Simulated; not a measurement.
A structure relaxed at PBE-D4/def2-SVP, charge 0, singlet:

```xyz
10

C    -0.7106    0.4151    0.3930
C    -1.8343    1.0870    1.0207
In    2.0892   -1.2362   -1.1619
N     0.1924   -0.1246   -0.1108
H    -2.7027    0.4014    1.0826
H    -2.1243    1.9783    0.4296
H    -1.5612    1.4109    2.0446
H     3.1805    0.1247   -1.0025
H     1.2901   -1.5133   -2.6958
H     2.1809   -2.5434    0.0004
```

Task: Give its formula, name or SMILES and point group.

Result: In(NCMe)H3 (C2H6InN). Point group C3v (tolerance 0.1 Å).

Task: Summarise the bond lengths by kind (pairs closer than 1.2 times the sum of covalent radii, bridged metal pairs left out).

Result: 1 × C–C 1.45 Å; 1 × C–N 1.17 Å; 1 × In–N 2.44 Å; 3 × H–In 1.75 Å; 3 × C–H 1.11 Å.

In the def2 sets In takes a core potential; there is no spin–orbit coupling.

Cost: the PBE-D4/def2-SVP relaxation behind this (10 atoms in its input) took 9.5 s on 2 threads of Arm Neoverse V1. The host was shared, and the program was a development build.
